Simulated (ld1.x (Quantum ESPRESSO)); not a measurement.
## Pseudopotential generation for caesium: TM semilocal, LDA (PZ), scalar-relativistic.

Cs, norm-conserving Troullier–Martins (semilocal form), made with ld1.x (Quantum ESPRESSO) 7.5 (LDA (PZ), scalar-relativistic). Core [Kr] 4d10 5s2, reference 5p6 5d1 6s0 6p0. Waves: 5p (bound): rc 2.95 bohr; 5d (bound): rc 4.20 bohr; 6s (bound, empty): rc 3.60 bohr. Local part: the s channel. Core correction: none.

Problem. Estimate the cutoffs (Ry, on a coarse ladder) from which the occupation-weighted sum of valence levels, in a spherical-Bessel basis at the reference potential, stays within 10 and 1 mRy of its value at 400 Ry.

Solution. 8 Ry and 15 Ry.

Problem. Which valence shell sets the plane-wave cutoff?

Solution. 5p: its level needs 10 Ry to come within 1 mRy, against 8 Ry for 5d.

Its largest configuration-test error is +12 meV (5p6 5d0 6s0 6p0). 1 of 8 tests not solved or not reliable. Not counted: 5p6 5d0 6s0 6p1 (solver errors, printed error -1.2 eV).

The calculation behind this took 2.1 s on one thread (processor not recorded).
